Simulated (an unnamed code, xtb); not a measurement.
## Isomers of C3H5F3OSi in order of energy

4 gas-phase structures of C3H5F3OSi, from a drawn sample of its isomers (lower ones may exist). Each was relaxed with GFN2-xTB; where two conformers were screened, the lower at r2SCAN-D4/def2-SVP//GFN2-xTB is listed:

A. `C=C(OC)[Si](F)(F)F`, a singlet
B. `O=CCC[Si](F)(F)F`, a singlet
C. `C=C(CF)O[SiH](F)F`, a singlet
D. `F[Si](F)(F)C1COC1`, a singlet

Problem. Which do you expect lowest at r2SCAN-D4/def2-SVP//GFN2-xTB, and how would the others follow?

Solution. Calculated order at r2SCAN-D4/def2-SVP//GFN2-xTB: B (0.0), A (96.1), D (120.3), C (169.4) kJ/mol.

Energies above the lowest of each column, in kJ/mol; the last columns are at r2SCAN-D4/def2-SVP geometries and were run for some of them only (a dash: not run or not comparable):

```
structure  GFN2-xTB  HF/STO-3G  r2SCAN-D4/def2-SVP//GFN2-xTB  r2SCAN-D4/def2-SVP  CCSD(T)/def2-SVP + ΔMP2/def2-TZVPP
        B       0.0       16.6                           0.0                 0.0                                 0.0
        A      44.6       85.6                          96.1                96.8                                85.8
        D      34.4        0.0                         120.3               121.2                               105.1
        C       3.0      133.9                         169.4                   –                                   –
```

CCSD(T)/def2-SVP + ΔMP2/def2-TZVPP puts B lowest of those it was run on; HF/STO-3G picks D. Flexible structures stand in one conformer each, not always the lowest. Frequencies (GFN2-xTB) were run for A, B, D alone. The ΔMP2 step shifts differences by up to 21.1 kJ/mol, which makes them less sure. ΔMP2 is the change of the MP2 energy from the smaller to the larger basis.

Over these structures GFN2-xTB departs from r2SCAN-D4/def2-SVP//GFN2-xTB by 50.2 kJ/mol on average once a common shift is removed. The r2SCAN-D4/def2-SVP//GFN2-xTB energy: about 2.2 s on a shared host (unnamed code, xtb 6.7.1).

Hardware for the timed runs behind this: 4 threads of Arm Neoverse V1. The machines were shared with other jobs. The unnamed code was a development build.
